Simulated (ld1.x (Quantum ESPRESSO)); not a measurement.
**Pseudopotential generation for Dy: ultrasoft, PBEsol, scalar-relativistic.**

dysprosium (Dy), ultrasoft, made with ld1.x (Quantum ESPRESSO) 7.5 (PBEsol, scalar-relativistic). Core [Kr], reference 4d10 4f10 5s2 5p6 5d0 6s2 6p0. Waves: 5s (bound): rcut 1.90, rcutus 2.25 bohr; 6s (bound): rcut 1.90, rcutus 2.25 bohr; 5p (bound): rcut 2.10, rcutus 2.45 bohr; 6p (bound, empty): rcut 2.10, rcutus 2.45 bohr; 4d (bound): rcut 0.90, rcutus 1.00 bohr; 5d (bound, empty): rcut 0.90, rcutus 1.00 bohr; 4f (bound): rcut 0.60, rcutus 0.70 bohr; 4f channel at 0.15 Ry: rcut 0.60, rcutus 0.70 bohr. Local part: all-electron potential smoothed inside 0.75 bohr (lloc = -1). Core correction: none. Augmentation charge: PSQ, inside the norm-conserving radii.

Results:

```json
{
  "Configuration tests": "test run stopped at test 3 of 7 (negative rho)",
  "Lowest eigenvalue of the overlap operator": "-3.48 (d channel); it is negative, so in a basis up to 400 Ry S is not positive definite and the file is unfit for use",
  "Density cutoff estimated by the generator": "1438 Ry"
}
```

The ghost test of this file was not conclusive. Its overlap operator is not positive definite in a basis up to 400 Ry (lowest eigenvalue s -0.20, p -0.72, d -3.48), so the file is unfit for use: the generalised eigenproblem breaks down once the basis is large enough, and its test numbers describe a broken file.

Generation and tests took about 4 s on one core of a shared server CPU.
